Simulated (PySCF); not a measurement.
Vibration and rotation of KAt⁺

UHF-CCSD(T) constants of KAt⁺, ²Π (doublet), unpaired electrons π ↑ (PySCF, scalar-relativistic core potentials, basis sets K def2-SVP, At def2-SVP with ECP60; masses 38.9637 and 209.9871 u):

```
ωe              : 72.9 cm⁻¹
ωexe            : 0.559 cm⁻¹
Be              : 0.035746 cm⁻¹
αe              : 0.000313 cm⁻¹
D (centrifugal) : 3.44e-08 cm⁻¹
```

Give the vibrational terms G(v) and spacings up to v = 6.

G(v) = ωe(v+½) − ωexe(v+½)².

```tsv
v	G(v) (cm⁻¹)	G(v) − G(v−1)	Bv (cm⁻¹)
0	36.3		0.03559
1	108.1	71.8	0.03528
2	178.8	70.7	0.03496
3	248.3	69.5	0.03465
4	316.7	68.4	0.03434
5	384.0	67.3	0.03402
6	450.2	66.2	0.03371
```

Correlated steps freeze 9 core orbitals. These are scalar-relativistic numbers at best; spin–orbit coupling would shift them, the dissociation energy most. The state is the lowest determinant that a PBE0 search found; another state may lie lower at other levels.
